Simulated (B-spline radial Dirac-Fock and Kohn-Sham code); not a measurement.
**Core and valence levels of Ds⁷⁰⁺**

System: the Ds⁷⁰⁺ ion, [Kr] 4d4 (predicted ground configuration); nuclear rms radius 6.0522 fm (A = 282).

Method: Dirac-Fock (average of configuration) total-energy differences with a finite nucleus, the Breit interaction including its frequency dependence, and self-energy and vacuum-polarisation corrections. Computed with a B-spline atomic structure program. Electron correlation is not included. Energies are counted from the vacuum level.

All terms are in eV, carry their sign (relaxation lowers the binding energy) and add up to the binding energy; ⟨r⟩ is the mean radius of the orbital in the initial state.

```csv
subshell,−ε (Koopmans),relaxation,Gaunt,retardation,self-energy,vacuum polarisation,binding energy,⟨r⟩ (bohr)
1s,187712.3,-82.26,-1023.34,99.61,-746.84,252.18,186211.7,0.010
2s,41575.8,-32.28,-142.82,12.43,-141.36,47.96,41319.7,0.042
2p1/2,40526.9,-39.63,-232.11,16.99,-29.41,11.21,40253.9,0.033
2p3/2,30722.1,-28.98,-129.40,33.97,-12.78,-1.24,30583.7,0.046
3s,14297.0,-8.49,-33.61,3.36,-33.53,11.85,14236.6,0.109
3p1/2,13814.3,-9.95,-51.81,3.15,-7.97,3.11,13750.8,0.101
3p3/2,11369.7,-6.91,-28.95,7.87,-4.01,-0.40,11337.3,0.123
3d3/2,10648.6,-9.37,-22.17,2.24,1.54,-0.44,10620.4,0.105
3d5/2,10219.1,-8.33,-16.11,2.47,0.57,-0.40,10197.3,0.111
4s,6690.0,-1.35,-11.49,1.30,-11.09,3.94,6671.3,0.222
4p1/2,6456.2,-1.58,-16.97,1.16,-2.61,1.07,6437.3,0.216
4p3/2,5629.8,-1.08,-9.58,2.86,-1.39,-0.14,5620.5,0.248
4d,5220.6,-1.19,-5.93,1.04,0.26,-0.14,5214.7,0.243
```

For the deepest level, K (1s), the Breit terms make up -0.496 % of the binding energy, QED -0.266 % and orbital relaxation -0.044 %.

Spin-orbit splittings: 2p 9670.2 eV, 3p 2413.5 eV, 3d 423.0 eV, 4p 816.8 eV.

Going to the tabulated ground configuration of the next ion removes an electron from N4,5 (4d), computed at 5214.7 eV. NIST lists 5300 ± 60 eV as the ionisation energy of this species (theoretical), +85.31 eV from the computed value. Where a p, d or f shell is open in either ion the computed value averages over both j values and all terms, while the table refers to the lowest levels; that difference holds spin-orbit splitting (largest in heavy or highly charged ions), term energies where several electrons share open shells, and correlation, and it can reach 10 % or more.
